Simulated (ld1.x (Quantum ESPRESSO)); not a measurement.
Pseudopotential generation for C: ultrasoft, revPBE, scalar-relativistic.

carbon (C), ultrasoft, made with ld1.x (Quantum ESPRESSO) 7.5 (revPBE, scalar-relativistic). Core [He], reference 2s2 2p2. Waves: 2s (bound): rcut 1.05, rcutus 1.25 bohr; 2s channel at 3.45 Ry: rcut 1.05, rcutus 1.25 bohr; 2p (bound): rcut 3.40, rcutus 3.60 bohr; 2p channel at 2.45 Ry: rcut 3.40, rcutus 3.60 bohr; 3d channel at 0.35 Ry: rcut 2.40, rcutus 2.95 bohr; 3d channel at 1.3 Ry: rcut 2.40, rcutus 2.95 bohr. Local part: all-electron potential smoothed inside 3.05 bohr (lloc = -1). Core correction: Bessel-smoothed model core, default radius (core density twice the valence density). Augmentation charge: built from norm-conserving waves at rcut, not smoothed further.

Results:

* Largest excitation error: +3071 meV (all-electron minus pseudo) for 2s1 2p0, out of 7 test configurations
* Lowest eigenvalue of the overlap operator: -1.73 (s channel); it is negative, so in a basis up to 400 Ry S is not positive definite and the file is unfit for use

The ghost test of this file was not conclusive. Its overlap operator is not positive definite in a basis up to 400 Ry (lowest eigenvalue s -1.73), so the file is unfit for use: the generalised eigenproblem breaks down once the basis is large enough, and its test numbers describe a broken file.

Generation and tests took about 0.93 s on one core of a shared server CPU.
